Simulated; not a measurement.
Reactions of C2H5FSi2 (`F[SiH2]C1=C[SiH2]1`).

Calculated with an electronic-structure code (gas phase, PBE0-D4/def2-TZVP geometries, no zero-point term in ΔE). CCSD(T)/CBS adds triple-zeta CCSD(T) − MP2 to the extrapolated MP2 energy (def2 sets, frozen cores). This one scheme is used for every species, atoms too. Functionals use def2-TZVPP. No spin–orbit coupling; open shells (•) take unrestricted orbitals. Spin–orbit coupling would lower the free atoms: a little for C, F, Si. Bonds to Br, Se are less sure, by a few kJ/mol each and by 10 to 20 or more in all where they break to atoms, as the def2 sets lack core-valence functions. Scalar relativity is left out up to krypton. One conformer a species, not always the lowest.

| reaction | HF/CBS(def2) (eV) | PBE-D4 (eV) | B2PLYP (eV) |
| --- | --- | --- | --- |
| `F[SiH2]C1=C[SiH2]1` + `C=NC` → `C=N[SiH2]F` + `CC1=C[SiH2]1` | -0.70 | -0.60 | -0.65 |
| `F[SiH2]C1=C[SiH2]1` + HBr → `BrC1=C[SiH2]1` + `F[SiH3]` | 0.73 | 0.62 | 0.65 |
| `F[SiH2]C1=C[SiH2]1` + `C=C[SiH2]O` → `C=C[SiH2]O[SiH2]F` + `C1=C[SiH2]1` | -1.33 | -0.95 | -1.12 |
| `F[SiH2]C1=C[SiH2]1` → `FC1=C[SiH2][SiH2]1` | 1.41 | 0.88 | 1.25 |
| `F[SiH2]C1=C[SiH2]1` + `N[SiH](F)F` → `F[SiH2]N[SiH](F)F` + `C1=C[SiH2]1` | -0.59 | -0.45 | -0.52 |
| `F[SiH2]C1=C[SiH2]1` → 2 C• + F• + 5 H• + 2 Si• | 28.72 | 39.00 | 38.09 |
| `F[SiH2]C1=C[SiH2]1` + `N[Si](F)(Cl)Cl` → `F[SiH2]N[Si](F)(Cl)Cl` + `C1=C[SiH2]1` | -0.55 | -0.42 | -0.48 |
| `F[SiH2]C1=C[SiH2]1` + `[SiH3][NH][AlH][Cl]` → `F[SiH2][AlH][NH][SiH3]` + `ClC1=C[SiH2]1` | 2.86 | 2.28 | 2.62 |
| `F[SiH2]C1=C[SiH2]1` + `[CH3][AlH][SiH2]C` → `[CH3][AlH][SiH2]F` + `C[SiH2]C1=C[SiH2]1` | 0.08 | 0.08 | 0.09 |
| `F[SiH2]C1=C[SiH2]1` + `OC[SeH]` → `F[SiH2]OC[SeH]` + `C1=C[SiH2]1` | -0.99 | -0.76 | -0.89 |

(1) Give the CCSD(T)/CBS values in the same order. (Best estimate.)

Largest T1 diagnostic: 0.014, for `FC1=C[SiH2][SiH2]1`.

Answers

(1) The calculation gave: -0.62, 0.72, -1.11, 1.25, -0.53, 38.58, -0.50, 2.65, 0.09, -0.89 eV.

Wall times of runs on species here (2 to 13 atoms): PBE-D4/def2-TZVPP single point (23 runs), 0.55 to 8.5 s each on 2 to 4 threads, plus one NVIDIA H100 GPU for one of the runs; PBE0-D4/def2-TZVP vibrational analysis (19 runs), 3.5 s to 4 min each on 2 to 4 threads, plus one NVIDIA H100 GPU for 2 of the runs. They ran on various AMD EPYC, Arm Neoverse and Intel Xeon processors (where recorded). Some hosts and some GPUs were shared, so the times are rough. The program was a development build.
